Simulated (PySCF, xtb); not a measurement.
C2H5BCl2, SMILES ClB(Cl)CC.

xtb with GFN2-xTB at its own geometry gives an orbital gap of 4.37 eV and a dipole moment of 1.85 D.

Coordinates come from a B3LYP-D3(BJ)/def2-SVP optimisation. One conformer was computed; it need not be the lowest.

Question: What does PBE/def2-TZVP run with PySCF give? (The exact figures need the calculation; the answer reports its results.)

Answer: gap 5.30 eV (levels -7.48 and -2.18 eV), dipole 1.44 D.
